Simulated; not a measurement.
All-electron atom: Xe3+ in [Kr] 4d10 5s2 5p2 5d1 (not the ground configuration).

All-electron calculation, Dirac Kohn-Sham, LDA (Slater exchange, Perdew-Zunger correlation), spin-unpolarised, spherical densities, point nucleus; open shells fill j = l - 1/2 first. Program: a radial shooting solver on a logarithmic mesh with Libxc functionals.

Energy parts (Ry):
| part | energy |
|---|---|
| total | -14882.67977 |
| kinetic | 15808.86625 |
| electron-nucleus | -36068.70213 |
| Hartree | 5737.12140 |
| exchange-correlation | -359.96528 |

Orbitals (lengths in bohr, moments of r in powers of bohr; <r^-3> diverges for s and p1/2; r(90%) holds 90 % of the orbital's charge):
1s1/2: occ. 2; eigenvalue (Ry) -2524.435; r(90%) 0.0480; <1/r> 58.07; <r^4> 2.441e-06
2s1/2: occ. 2; eigenvalue (Ry) -395.0793; r(90%) 0.177; <1/r> 13.58; <r^4> 0.0004122
2p1/2: occ. 2; eigenvalue (Ry) -371.5246; r(90%) 0.158; <1/r> 13.57; <r^4> 0.0002621
2p3/2: occ. 4; eigenvalue (Ry) -347.6948; r(90%) 0.166; <1/r> 12.47; <r^-3> 5565; <r^4> 0.0003168
3s1/2: occ. 2; eigenvalue (Ry) -82.90109; r(90%) 0.451; <1/r> 4.852; <r^4> 0.01758
3p1/2: occ. 2; eigenvalue (Ry) -73.09256; r(90%) 0.446; <1/r> 4.766; <r^4> 0.01666
3p3/2: occ. 4; eigenvalue (Ry) -68.56799; r(90%) 0.462; <1/r> 4.494; <r^-3> 1080; <r^4> 0.01927
3d3/2: occ. 4; eigenvalue (Ry) -51.24265; r(90%) 0.438; <1/r> 4.354; <r^-3> 174.0; <r^4> 0.01546
3d5/2: occ. 6; eigenvalue (Ry) -50.28529; r(90%) 0.443; <1/r> 4.284; <r^-3> 160.4; <r^4> 0.01619
4s1/2: occ. 2; eigenvalue (Ry) -17.10667; r(90%) 1.03; <1/r> 1.972; <r^4> 0.4941
4p1/2: occ. 2; eigenvalue (Ry) -13.62933; r(90%) 1.09; <1/r> 1.864; <r^4> 0.6061
4p3/2: occ. 4; eigenvalue (Ry) -12.71631; r(90%) 1.13; <1/r> 1.775; <r^-3> 218.3; <r^4> 0.7024
4d3/2: occ. 4; eigenvalue (Ry) -7.07647; r(90%) 1.31; <1/r> 1.535; <r^-3> 27.50; <r^4> 1.277
4d5/2: occ. 6; eigenvalue (Ry) -6.92826; r(90%) 1.33; <1/r> 1.513; <r^-3> 25.11; <r^4> 1.341
5s1/2: occ. 2; eigenvalue (Ry) -3.83078; r(90%) 2.48; <1/r> 0.7623; <r^4> 16.36
5p1/2: occ. 2; eigenvalue (Ry) -2.92754; r(90%) 2.80; <1/r> 0.6737; <r^4> 26.48
5p3/2: occ. 0; eigenvalue (Ry) -2.79549; r(90%) 2.90; <1/r> 0.6469; <r^-3> 31.66; <r^4> 30.33
5d3/2: occ. 1; eigenvalue (Ry) -1.58361; r(90%) 3.94; <1/r> 0.4758; <r^-3> 2.788; <r^4> 102.0
5d5/2: occ. 0; eigenvalue (Ry) -1.56865; r(90%) 3.98; <1/r> 0.4713; <r^-3> 2.567; <r^4> 105.5

The highest occupied level is 5d3/2 at -21.546 eV. The configuration is held as typed, so some empty levels lie below it. Summed over all electrons, <r^2> = 39.29 bohr^2, which gives a Langevin (diamagnetic) susceptibility term of -31.1 x 10^-6 cm^3/mol. The density falls to 0.001 e/bohr^3 at r = 3.93 bohr.

The calculation behind this took 0.13 s (wall time) on one thread (processor not recorded).
